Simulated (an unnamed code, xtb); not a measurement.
## Ranking isomers of C5H2F3N

5 gas-phase structures of C5H2F3N, from a drawn sample of its isomers (lower ones may exist). Each was relaxed with GFN2-xTB:

A. `N#C[C@H](F)C#CC(F)F`, a singlet
B. `N#CC1=C[C@@H]1C(F)(F)F`, a singlet
C. `[H]/N=C\C#CC(F)=C(F)F`, a singlet
D. `N#CC#CCC(F)(F)F`, a singlet
E. `N#CC1=C(C(F)(F)F)C1`, a singlet

Task: Which do you expect lowest at r2SCAN-D4/def2-SVP//GFN2-xTB, and how would the others follow?

Result: Calculated order at r2SCAN-D4/def2-SVP//GFN2-xTB: D (0.000), B (0.677), E (0.874), A (1.642), C (1.760) eV.

Energies above the lowest of each column, in eV; the last columns are at r2SCAN-D4/def2-SVP geometries and were run for some of them only (a dash: not run or not comparable):

```json
{"structure": "D", "GFN2-xTB": "0.000", "HF/STO-3G": "0.000", "r2SCAN-D4/def2-SVP//GFN2-xTB": "0.000", "r2SCAN-D4/def2-SVP": "0.000", "CCSD(T)/def2-SVP + ΔMP2/def2-TZVPP": "0.000"}
{"structure": "B", "GFN2-xTB": "0.751", "HF/STO-3G": "1.167", "r2SCAN-D4/def2-SVP//GFN2-xTB": "0.677", "r2SCAN-D4/def2-SVP": "0.677", "CCSD(T)/def2-SVP + ΔMP2/def2-TZVPP": "0.844"}
{"structure": "E", "GFN2-xTB": "0.932", "HF/STO-3G": "1.243", "r2SCAN-D4/def2-SVP//GFN2-xTB": "0.874", "r2SCAN-D4/def2-SVP": "0.882", "CCSD(T)/def2-SVP + ΔMP2/def2-TZVPP": "1.057"}
{"structure": "A", "GFN2-xTB": "0.867", "HF/STO-3G": "1.194", "r2SCAN-D4/def2-SVP//GFN2-xTB": "1.642", "r2SCAN-D4/def2-SVP": "–", "CCSD(T)/def2-SVP + ΔMP2/def2-TZVPP": "–"}
{"structure": "C", "GFN2-xTB": "1.070", "HF/STO-3G": "2.341", "r2SCAN-D4/def2-SVP//GFN2-xTB": "1.760", "r2SCAN-D4/def2-SVP": "–", "CCSD(T)/def2-SVP + ΔMP2/def2-TZVPP": "–"}
```

Every level run on D puts it lowest or level with the lowest. Frequencies (GFN2-xTB) were run for B, D, E alone. ΔMP2 is the change of the MP2 energy from the smaller to the larger basis.

Over these structures GFN2-xTB departs from r2SCAN-D4/def2-SVP//GFN2-xTB by 0.372 eV on average once a common shift is removed. The r2SCAN-D4/def2-SVP//GFN2-xTB energy: about 1.4 s on a shared host (unnamed code, xtb 6.7.1).

Hardware for the timed runs behind this: 4 threads of Arm Neoverse V2. The machines were shared with other jobs. The unnamed code was a development build.
